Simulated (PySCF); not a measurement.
Ga(H)(Br)(vinyl) (C₂H₄BrGa), SMILES C=[CH][GaH][Br]. Heavy atoms are numbered as in [GaH:1]([Br:3])[CH:4]=[CH2:5]. Hydrogens are named by the atom that carries them.

Geometry optimised at PBE-D3(BJ)/def2-SVP. One conformer was computed; it need not be the lowest.

Calculation: B3LYP/def2-TZVP (PySCF).

ESP charges are fitted to the potential on shells at 1.4 to 2.0 van der Waals radii. Atomic charges (e), one atom of each kind:

```
atom       ESP fit  meta-Löwdin  Mulliken    IAO  Löwdin
---------  -------  -----------  --------  -----  ------
Ga1 (GaH)     0.55         0.48      0.41   0.62       …
H on Ga1     -0.15        -0.07     -0.06  -0.13   -0.08
Br3          -0.29        -0.28     -0.31  -0.27    0.12
C4 (CH)      -0.23        -0.30     -0.21  -0.42       …
C5 (CH2)     -0.32        -0.19     -0.22  -0.24       …
H on C4       0.12         0.12      0.13   0.15    0.14
H on C5       0.17         0.12      0.12   0.15    0.12
```

Q: Complete the blanks. (The exact figures need the calculation; the answer reports its results.)

A: 
- Ga1 (GaH), Löwdin: 0.09
- C4 (CH), Löwdin: -0.33
- C5 (CH2), Löwdin: -0.19
